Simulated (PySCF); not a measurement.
# Checking a proposed structure

A compound C7H9N gives the data below (simulated from a calculation) and was assigned the structure `CCc1ccncc1`.

¹³C{¹H} NMR (computed): δ 166.9 (C, 2C), 142.0 (CH), 125.0 (CH, 2C), 27.4 (CH3, 2C).

¹H NMR (400 MHz, computed): δ 7.64 (t, 1H), 7.15 (d, 2H), 2.61 (s, 6H).

Non-relativistic, no solvent model, fast rotation and ring inversion assumed for equivalent nuclei, single conformer. NMR shieldings at B97-2/pcSseg-2/GIAO; PBE0-D3(BJ)/def2-TZVP structure; PySCF 2.14.0 with density-fitted response routines.

Chemical shifts δ = σref − σ; ¹H (31.64 ppm) and ¹³C (185.38 ppm) vs TMS, all at this level.

**Question.** Compare with the shifts computed for the proposed structure, pairing carbons in order of shift.

**Answer.** Structure with atom numbers: `[CH3:1][CH2:2][c:3]1[cH:4][cH:5][n:6][cH:7][cH:8]1` (H(Xn): hydrogen on atom n).

| atom | computed for proposal | given list | difference |
| --- | --- | --- | --- |
| C3 | 161.1 | 166.9 | -5.8 |
| C5 | 158.4 | 166.9 | -8.5 |
| C7 | 158.4 | 142.0 | +16.4 |
| C4 | 129.0 | 125.0 | +4.0 |
| C8 | 129.0 | 125.0 | +4.0 |
| C2 | 35.0 | 27.4 | +7.6 |
| C1 | 21.4 | 27.4 | -6.0 |

The rms difference is 8.5 ppm and the largest +16.4 ppm at C7 (aromatic CH next to a ring nitrogen). The proposal also would give 5 carbon signals, not 4. The carbon types in order of shift don't match either: C, CH, CH, CH, CH, CH2, CH3 for the proposal against C, C, CH, CH, CH, CH3, CH3 in the data. The proposal doesn't fit.

**Question.** Which isomer fits?

**Answer.** 2,6-Lutidine (SMILES Cc1cccc(C)n1).

- Carbon types of the structure: 2 × C, 3 × CH, 2 × CH3, which accounts for all hydrogens.
- δC 166.9: substituted aromatic carbon next to a ring nitrogen.
- δC 142.0, 125.0: aromatic CH.
- δC 27.4: methyl carbon on an aromatic ring; aliphatic region, no heteroatom directly attached.
- δH 7.64, 7.15: hydrogen on an aromatic CH; it sits in the deshielding region of the aromatic ring current.

Other isomers checked: Cc1cccc(N)c1 (rms 34.6 ppm); NCc1ccccc1 (rms 43.4 ppm).

The data come from this structure; uniqueness wasn't tested.

Shifts are as computed. Against solution values, carbons near 30 ppm lie about +3 ppm off and those near 130 ppm about +7 ppm. Of 1211 compounds with measured shifts, 218 miss one by over three times the rms of a fit or turn the order of signals round; such compounds aren't used in these exercises. No couplings were computed; multiplicities are counted from neighbouring protons, with m where these are inequivalent, close in shift, in a saturated or five-membered ring or joined by F or P, and br s for small geminal =CH2 splittings.

Timing: 4 timed runs behind this (B97-2/pcSseg-2 NMR shielding; inputs of 17 atoms) took 62 s to 3.1 min of wall time each, on 2 threads of various AMD EPYC and Intel Xeon processors. The hosts were shared, so the times are rough.
